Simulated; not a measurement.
Gas-phase electronic energies from the program, PBE0-D4/def2-TZVP geometries. CCSD(T)/CBS is the MP2 limit (def2-TZVPP, def2-QZVPP) plus CCSD(T) − MP2 in def2-TZVPP, frozen cores. Functionals use def2-TZVPP. HSE06 is defined as in plane-wave codes. One conformer a species, not always the lowest. Close contacts that the SMILES don't draw, and that count in the energies: Cl···Al 2.57 Å in `O[Si](F)([AlH2])CCl`.

Reaction (formal exchange of groups at the Al–Si bond): `O[Si](F)([AlH2])CCl` + `CC(C)CF` → `CC(C)[CH2][AlH2]` + `O[Si](F)(F)CCl`

(1) Is it downhill or uphill in electronic energy at CCSD(T)/CBS, and by how much? (Estimate.)

(2) What do these levels give: HSE06-D4, ωB97M-V, B2PLYP, PBE0, CCSD(T)/def2-SVP, HF/def2-QZVPP? (An estimate is asked.)

Largest T1 diagnostic among the species: 0.012.

Results:

(1) Computed: Downhill: ΔE = -52.5 kcal/mol.

(2) Computed: HSE06-D4 -47.2, ωB97M-V -51.3, B2PLYP -52.1, PBE0 -47.1, CCSD(T)/def2-SVP -45.6, HF/def2-QZVPP -55.4 kcal/mol.

From PBE to PBE0 (25 % exact exchange), in def2-TZVPP and without D4, ΔE moves by −2.8 kcal/mol. At CCSD(T), def2-SVP lies +6.9 kcal/mol from the extrapolated value and def2-TZVPP +0.5 kcal/mol. Leaving LDA and LC-ωPBE aside and taking each functional with its dispersion term where it has one, the values, not all of them listed here, spread over 8.9 kcal/mol, from B97M-V to PBE-D4.

Wall-clock times of runs on species here (9 to 16 atoms): LC-wPBE/def2-TZVPP single point (2 runs), 2.5 to 3.2 s each; CCSD(T)/def2-SVP single point (4 runs), 6 to 21 s each; MP2/def2-QZVPP single point (4 runs), 20 to 68 s each; CCSD(T)/def2-TZVPP single point (4 runs), 3.4 to 27 min each. They ran on 4 threads of Arm Neoverse V1 (where recorded). Some hosts were shared, so the times are rough. The program was a development build.
